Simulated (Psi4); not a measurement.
The Psi4 input:
```
memory 2 GB

molecule {
0 2
  C     0.06228340   -0.72891127   -0.80694220
  S    -0.03970300   -0.11584098    0.80128360
  C    -0.03980570    0.72795433   -0.82718869
  H     0.81632650   -1.35292655   -1.13544237
  H     0.81080519    1.38351849   -1.05952806
  H    -1.00592223    1.16565788   -1.04532206
}

set basis 6-31g
set reference uhf

optimize('scf')
print_variables()
```

### Question
What is the computed <S^2> at the optimised geometry (HF/6-31G run with Psi4 1.11)?

### Answer
0.776

### Question
Predict the nuclear repulsion energy at the geometry optimised with HF/6-31G.

### Answer
90.4540 Eh

### Question
Predict the total energy at the end of the optimisation from HF/6-31G.

### Answer
-474.835864 Ha

### Question
Give the number of basis functions at the level HF/6-31G.

### Answer
37

### Question
Give the dipole moment at the optimised geometry at the level HF/6-31G.

### Answer
2.63 D

These values belong to the state on which the SCF converged, which isn't shown to be the lowest.
